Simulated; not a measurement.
Removal energies from the californium ion Cf7+, [Rn] 5f5, by Delta-SCF beside the eigenvalue of the level emptied. Calculated with a radial shooting solver on a logarithmic mesh with Libxc functionals: scalar-relativistic Kohn-Sham, r2SCAN, spin-polarised, spherical densities, finite nucleus; meta-GGA in the generalised Kohn-Sham scheme; Fermi nuclear charge, rms radius of each element as measured or else 0.836 A^(1/3) + 0.57 fm. Open shells are filled with parallel spins first.

| removed from | final configuration | Delta-SCF (eV) | -eigenvalue (eV) |
|---|---|---|---|
| 5f | [Rn] 5f4 | 116.33 | 106.34 |
| 6p | [Hg] 5f5 6p5 | 119.00 | 111.95 |
| 6s | [Xe] 4f14 5d10 5f5 6s1 6p6 | 158.47 | 150.57 |
| 5d | [Xe] 4f14 5d9 5f5 6s2 6p6 | 243.80 | 232.68 |

Run times: 5 timed runs behind this took 0.61 to 0.62 s of wall time each (median 0.62 s), on one thread (processor not recorded).
